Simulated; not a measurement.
Numerical settings for neutral astatine, [Hg] 6p5. All-electron calculation, scalar-relativistic Kohn-Sham, SCAN, spin-polarised, spherical densities, finite nucleus; open shells are filled with parallel spins first (spin-orbit coupling, left out, can overturn this in heavy ions); meta-GGA in the generalised Kohn-Sham scheme; Fermi nuclear charge, rms radius 5.5391 fm. Program: a radial shooting solver on a logarithmic mesh with Libxc functionals. The defaults (mesh step 0.008 in ln r, mesh end at 40 bohr or more with all orbitals vanishing there, Anderson mixing 0.5 over 9 steps, residual threshold near 1e-9 with the energy settled to 1e-9 hartree or 1e-11 of itself, here a cap of 71 iterations) give E = -22863.463 hartree and 6p at -6.455 eV in 24 iterations. Run on one thread of a shared host, so times are rough (Arm Neoverse N1): 0.62 s of CPU time, 0.62 s wall, 24 iterations on 2440 mesh points. Changes against that run (0 stands for a change within the tolerance of the run):

setting,iterations,converged,E (mhartree),e(6p) (meV),CPU (s)
mesh step in ln r 0.02,71,no,-21.9,-1.33,0.73
mesh step in ln r 0.003,32,yes,+0.127,+0.0378,1.9
mesh step in ln r 0.005,28,yes,+0.119,+0.0381,1.1
mesh end (bohr) 8,25,yes,+1.69,+80.3,0.59
mesh end (bohr) 12,24,yes,-0.145,+0.59,0.58
residual threshold 1e-16,71,no,0,0,1.2
residual threshold 1e-13,71,no,0,0,1.2
mixing 1.5,24,yes,0,+0.00548,0.64
"linear mixing, mixing 0.5",59,yes,0,-0.0043,1.2
"linear mixing, mixing 0.8",50,yes,0,-0.0091,1.3
mixing history 3,37,yes,0,-0.00342,0.83
iteration cap 2,2,no,+1.54e+03,-5.38e+03,0.08

Settings that end as converged yet miss the energy by more than 1 mhartree: mesh end (bohr) 8 (+0.00169 hartree). A mesh that ends early acts as a hard wall.
